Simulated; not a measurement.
Program: an electronic-structure code.

The input (input.yaml):

```yaml
crystal:
  lattice:
    - [7.67918, 0.0, 0.0]
    - [3.83959, 6.650365, 0.0]
    - [0.0, 0.0, 17.418765]
  atoms:
    - { symbol: H, position: [0.1666667, 0.1666667, 0.0574094] }
    - { symbol: H, position: [0.6666667, 0.1666667, 0.0574094] }
    - { symbol: H, position: [0.1666667, 0.6666667, 0.0574094] }
    - { symbol: H, position: [0.6666667, 0.6666667, 0.0574094] }
    - { symbol: Si, position: [0.1666667, 0.1666667, 0.1435234] }
    - { symbol: Si, position: [0.6666667, 0.1666667, 0.1435234] }
    - { symbol: Si, position: [0.1666667, 0.6666667, 0.1435234] }
    - { symbol: Si, position: [0.6666667, 0.6666667, 0.1435234] }
    - { symbol: Si, position: [-0.16466078, 0.33232179, 0.18844538] }
    - { symbol: Si, position: [0.33401751, 0.33437082, 0.18399516] }
    - { symbol: Si, position: [-0.17737644, 0.83902603, 0.19435404] }
    - { symbol: Si, position: [0.33429331, 0.8314312, 0.18562848] }
    - { symbol: Si, position: [-0.11863524, 0.30108567, 0.32250826] }
    - { symbol: Si, position: [0.38328691, 0.30826728, 0.31575745] }
    - { symbol: Si, position: [-0.07767101, 0.80730717, 0.33416315] }
    - { symbol: Si, position: [0.36942749, 0.81608195, 0.31820913] }
    - { symbol: Si, position: [0.06126959, -0.01112646, 0.38864339] }
    - { symbol: Si, position: [0.58067452, -0.04429667, 0.32165188] }
    - { symbol: Si, position: [0.05419438, 0.46385525, 0.36512897] }
    - { symbol: Si, position: [0.54436118, 0.4801448, 0.36075801] }
    - { symbol: Cl, position: [0.51045172, 0.48912286, 0.4799203] }
    - { symbol: H, position: [0.05862508, 0.45742156, 0.45147283] }
basis:
  ecutwfc: 420.0
kpoints:
  mp_grid: { grid: [2, 2, 1] }
hamiltonian:
  xc: pbesol
  pseudopotentials: { kind: paw, paw: { folder: soft_1 } }
scf:
  occupations: { method: gaussian, width: 0.05 }
  lower_state_search: "off"
  max_iter: 76
neb:
  images: 5
  f_tol: 0.05
  initial_path: idpp
  max_iterations: 8
  constraints: [{ sites: [0, 1, 2, 3, 4, 5, 6, 7] }]
  final_atoms:
    - { symbol: H, position: [0.16666666, 0.16666666, 0.05740935] }
    - { symbol: H, position: [0.66666664, 0.16666666, 0.05740935] }
    - { symbol: H, position: [0.16666666, 0.66666663, 0.05740935] }
    - { symbol: H, position: [0.66666664, 0.66666663, 0.05740935] }
    - { symbol: Si, position: [0.16666666, 0.16666666, 0.14352338] }
    - { symbol: Si, position: [0.66666664, 0.16666666, 0.14352338] }
    - { symbol: Si, position: [0.16666666, 0.66666663, 0.14352338] }
    - { symbol: Si, position: [0.66666664, 0.66666663, 0.14352338] }
    - { symbol: Si, position: [-0.16845075, 0.33416141, 0.1855467] }
    - { symbol: Si, position: [0.33435228, 0.33402822, 0.18408182] }
    - { symbol: Si, position: [-0.16117352, 0.82305574, 0.19422819] }
    - { symbol: Si, position: [0.33238741, 0.83543136, 0.18842015] }
    - { symbol: Si, position: [-0.18310634, 0.3673688, 0.3182313] }
    - { symbol: Si, position: [0.30909032, 0.38120064, 0.315974] }
    - { symbol: Si, position: [-0.19225329, 0.92006533, 0.33367143] }
    - { symbol: Si, position: [0.30084915, 0.88010465, 0.32256509] }
    - { symbol: Si, position: [-0.01096833, 0.05905568, 0.38884193] }
    - { symbol: Si, position: [0.46471833, 0.05182331, 0.36514067] }
    - { symbol: Si, position: [-0.04320167, 0.57804195, 0.32208915] }
    - { symbol: Si, position: [0.48072764, 0.54288552, 0.36060274] }
    - { symbol: Cl, position: [0.49043915, 0.51191917, 0.47982144] }
    - { symbol: H, position: [0.45911593, 0.05667462, 0.45149281] }
  order_check: true
  spring: -5.0
```

Launched with:

```bash
$ dft run input.yaml --threads 1 --pin off --max-ram 3072MiB --backend cpu --events-out ev --progress --plain --runs-dir out
```

**Question.** Does this input run?

**Answer.** The input was rejected before any iteration.

```
Error: invalid value for `neb.spring`: must be finite and > 0; got -5 eV/Å²
```

The PBEsol path search behind this (22 atoms in its input) lasted 0.02 s of wall time on one thread of Intel Xeon 6975P-C (Granite Rapids). The host was shared, so the time is rough. The program was a development build.
